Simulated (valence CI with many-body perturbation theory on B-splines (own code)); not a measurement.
Level structure of Ds LXX

Level of theory: valence CI with perturbative core correlation (CI+MBPT): five valence electrons over a frozen Dirac-Fock core [Kr], a basis of 7 s, 7 p, 8 d, 6 f, 4 g, 1 h functions for each j, with the one-electron correlation potential Σ1 (screened to all orders), the two-electron term Σ2, the three-electron term Σ3, Breit, model QED; selected single and double excitations, second order for the rest (own B-spline code, finite nucleus).

No measured spectrum was set against this ion. As an estimate, large intervals hold to a few tenths of a per cent, small ones and those within an open d or f shell to about a per cent. The list stops below the first excitations out of the core. Only levels of the ground parity were solved; by the run's estimate the other parity begins above the list, which can be wrong where configurations are misplaced.

Levels 1 to 10 of 10, with energies above the lowest level, (4d3/2^4 4d5/2) J=5/2. "Leading %" is the weight of the configuration and term that name the level; weights of strongly mixed levels are sums over their largest components and can fall short. In the jj column 3d3/2^4 stands for four electrons in 3d with j = 3/2. Lifetimes count E1, E2, E3, M1 and M2 decay at the calculated energies, and are blank where another channel may lead or the interval is too uncertain; long ones can be off by a factor of two.

```csv
No.,Configuration,Term,J,E (cm⁻¹),Leading %,Leading jj,Second component,Lifetime
1,4d5,2D,5/2,0,29,4d3/2^4 4d5/2 (99 %),21 % 4d5 4P,
2,4d5,6S,5/2,1080600,27,4d3/2^3 4d5/2^2 (99 %),26 % 4d5 4P,28.5 ns
3,4d5,4G,7/2,1140800,28,4d3/2^3 4d5/2^2 (100 %),26 % 4d5 2F,66.7 ns
4,4d5,2H,11/2,1152000,48,4d3/2^3 4d5/2^2 (100 %),26 % 4d5 4G,
5,4d5,4D,3/2,1152100,36,4d3/2^3 4d5/2^2 (100 %),24 % 4d5 4P,33.4 ns
6,4d5,2G,9/2,1182100,39,4d3/2^3 4d5/2^2 (100 %),22 % 4d5 4F,31.1 μs
7,4d5,2D,5/2,1204900,43,4d3/2^3 4d5/2^2 (99 %),22 % 4d5 2F,2.63 μs
8,4d5,2F,7/2,1225500,40,4d3/2^3 4d5/2^2 (100 %),39 % 4d5 2G,1.67 μs
9,4d5,2S,1/2,1234500,38,4d3/2^3 4d5/2^2 (99 %),29 % 4d5 4P,9.88 μs
10,4d5,2D,3/2,1333900,68,4d3/2^3 4d5/2^2 (99 %),14 % 4d5 4F,651 ns
```

The ionisation energy to 4d4 3P_0 of the next ion comes out as 5058.3 eV (NIST: 5060 ± 50 eV (theoretical)). All 10 levels together are meant to be complete up to 1993200 cm⁻¹.

The run behind this took 2.2 min of wall time on one thread of Arm Neoverse V1. The host was shared with other jobs.
